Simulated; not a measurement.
Reactions of C$_{2}$H$_{8}$AlClSi, SMILES `C[CH]([AlH2])[SiH2]Cl`.

Computed with an electronic-structure code on PBE0-D4/def2-TZVP structures; ΔE is electronic, products minus reactants. CBS: MP2 limit from def2 TZ/QZ plus the TZ coupled-cluster correction, frozen cores. This one scheme is used for every species. Functionals use def2-TZVPP. For Ga outer-core shells are correlated without core-valence functions, which leaves a few kJ/mol of doubt a bond. Scalar relativity is left out up to krypton. Each species was taken in one conformer, which may not be the lowest. Close contacts that the SMILES don't draw, and that count in the energies: Cl···Al 2.56 Å in `C[CH]([AlH2])[SiH2]Cl`; Ga···Cl 2.78 Å in `Cl[SiH2][CH2][GaH2]`; O···Al 2.06 Å in `C[CH]([AlH2])OC=O`.

```json
{"reaction": "`C[CH]([AlH2])[SiH2]Cl` + `[CH3][GaH2]` → `Cl[SiH2][CH2][GaH2]` + `C[CH2][AlH2]`", "r2SCAN-D4 (eV)": "0.09", "PBE-D4 (eV)": "0.12", "MP2/CBS(def2) (eV)": "0.08"}
{"reaction": "`C[CH]([AlH2])[SiH2]Cl` + `O[SiH](O)S` → `O[SiH](O)S[SiH2]Cl` + `C[CH2][AlH2]`", "r2SCAN-D4 (eV)": "-0.34", "PBE-D4 (eV)": "-0.32", "MP2/CBS(def2) (eV)": "-0.37"}
{"reaction": "`C[CH]([AlH2])[SiH2]Cl` + `O=CO` → `C[CH]([AlH2])OC=O` + `[SiH3]Cl`", "r2SCAN-D4 (eV)": "1.16", "PBE-D4 (eV)": "1.23", "MP2/CBS(def2) (eV)": "1.27"}
{"reaction": "`C[CH]([AlH2])[SiH2]Cl` + `C=CNC` → `C=CN(C)[SiH2]Cl` + `C[CH2][AlH2]`", "r2SCAN-D4 (eV)": "-0.30", "PBE-D4 (eV)": "-0.24", "MP2/CBS(def2) (eV)": "-0.41"}
{"reaction": "`C[CH]([AlH2])[SiH2]Cl` + `CCO` → `CCO[SiH2]Cl` + `C[CH2][AlH2]`", "r2SCAN-D4 (eV)": "-0.70", "PBE-D4 (eV)": "-0.57", "MP2/CBS(def2) (eV)": "-0.72"}
{"reaction": "`C[CH]([AlH2])[SiH2]Cl` + `BNC` → `BN(C)[SiH2]Cl` + `C[CH2][AlH2]`", "r2SCAN-D4 (eV)": "-0.05", "PBE-D4 (eV)": "0.02", "MP2/CBS(def2) (eV)": "-0.13"}
{"reaction": "`C[CH]([AlH2])[SiH2]Cl` + `C=CF` → `C=C(F)[SiH2]Cl` + `C[CH2][AlH2]`", "r2SCAN-D4 (eV)": "0.46", "PBE-D4 (eV)": "0.47", "MP2/CBS(def2) (eV)": "0.47"}
{"reaction": "`C[CH]([AlH2])[SiH2]Cl` + CH₃NH₂ → `C[CH]([AlH2])CN` + `[SiH3]Cl`", "r2SCAN-D4 (eV)": "0.88", "PBE-D4 (eV)": "0.87", "MP2/CBS(def2) (eV)": "0.84"}
```

Question: Give the CCSD(T)/CBS values in the same order. (Best estimate.)

Answer: Computed: 0.06, -0.35, 1.17, -0.39, -0.73, -0.13, 0.43, 0.80 eV.

Largest T1 diagnostic: 0.016, for `O=CO`.

Wall-clock times of runs on species here (5 to 15 atoms): PBE-D4/def2-TZVPP single point (19 runs), 0.9 to 9.5 s each on 2 to 4 threads; r2SCAN-D4/def2-TZVPP single point (19 runs), 1.5 to 16 s each on 2 to 4 threads; PBE0-D4/def2-TZVP relaxation (19 runs), 4.4 s to 1.7 min each on 2 to 4 threads, plus one NVIDIA H100 GPU for 2 of the runs; PBE0-D4/def2-TZVP vibrational analysis (14 runs), 13 s to 5.1 min each on 2 to 4 threads, plus one NVIDIA H100 GPU for 2 of the runs. They ran on various AMD EPYC, Arm Neoverse and Intel Xeon processors (where recorded). Some hosts and some GPUs were shared, so the times are rough. The program was a development build.
